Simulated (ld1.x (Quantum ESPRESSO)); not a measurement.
Building the ultrasoft potential for Cm (LDA (PZ), scalar-relativistic).

ld1.x (Quantum ESPRESSO) 7.5 input, shortened:

```
&input
   title='Cm', zed=96., rel=1, dft='PZ', iswitch=3,
   config='[Rn] 5f7 6d1 7s1 7p1'
 /
 &inputp
   pseudotype=3, tm=.true., lloc=-1, rcloc=1.35,
   nlcc=.false.
 /
8
6S  1  0   2.00   0.00  1.75  2.30  0.0
7S  2  0   1.00   0.00  1.75  2.30  0.0
6P  2  1   6.00   0.00  2.15  2.55  0.0
7P  3  1   1.00   0.00  2.15  2.55  0.0
6D  3  2   1.00   0.00  2.70  3.50  0.0
6D  3  2   0.00   0.10  2.70  3.50  0.0
5F  4  3   7.00   0.00  1.40  1.70  0.0
5F  4  3   0.00   0.05  1.40  1.70  0.0
 &test
   configts(1)='5f7 6s2 6p6 6d1 7s1 7p1'
 /
```

(1) Does the generator finish with these settings?

## Answers

(1) No. ld1.x (Quantum ESPRESSO) 7.5 stopped with "run_pseudo: Errors in PS-KS equation": the pseudo-atom solver did not find the valence states with the expected number of nodes, which is the usual sign of a ghost state. Before that it printed "Warning: n=3, l=1 expected 1 nodes, found 2".

Cost: the run behind this lasted 1.1 s of wall time on one thread (processor not recorded).
